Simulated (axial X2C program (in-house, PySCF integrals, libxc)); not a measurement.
# Spin–orbit effects down a group: molecules with At, HF

Calculated with an in-house relativistic program for diatomic molecules, spin-free (one-electron X2C) or two-component (2c: spin–orbit coupling with atomic mean-field Coulomb and Gaunt terms, which also bring small scalar terms), in Dyall basis sets with cores contracted in-house; open shells are unrestricted.

Basis sets: At dyall-cv3z, H dyall-v3z, Li dyall-cv3z, Na dyall-cv3z, Rb dyall-cv3z.

```tsv
molecule	spin-free state	Re (Å)	ωe (cm⁻¹)	De (eV)	2c state	Re 2c (Å)	ωe 2c (cm⁻¹)	De 2c (eV)
HAt	M_S = 0, Λ = 0	1.683	2281.0	1.97	Ω = 0	1.712	2119.9	1.24
LiAt	?	?	?	?	?	?	?	?
NaAt	M_S = 0, Λ = 0	2.831	234.7	2.15	Ω = 0	2.849	227.1	1.39
RbAt	M_S = 0, Λ = 0	3.368	113.1	2.42	Ω = 0	3.386	110.0	1.65
```

Q: Estimate the 2c Re and ωe of LiAt as the mean of its neighbours in the table.

A: Re ≈ 2.280 Å, ωe ≈ 1173.5 cm⁻¹. The HF runs give the row below, so the estimate misses by -0.240 Å and 727.5 cm⁻¹.

```json
{"molecule": "LiAt", "spin-free state": "M_S = 0, Λ = 0", "Re (Å)": "2.503", "ωe (cm⁻¹)": "462.1", "De (eV)": "2.51", "2c state": "Ω = 0", "Re 2c (Å)": "2.521", "ωe 2c (cm⁻¹)": "446.0", "De 2c (eV)": "1.73"}
```

Each entry is the lowest single determinant of a limited PBE0 search at one distance. De goes to single-determinant-based atoms at the same level (for ions the charge split of lowest energy) and is withheld (n/a) where an atom does not fit its ground term or J level. Main or longest-lived isotopes.

Run times: 8 timed runs behind this (inputs of 2 atoms) needed 1.2 to 7.2 s of wall time each (median 3.4 s), on 1 to 2 threads of various Arm Neoverse processors. The hosts were shared, so the times are rough.
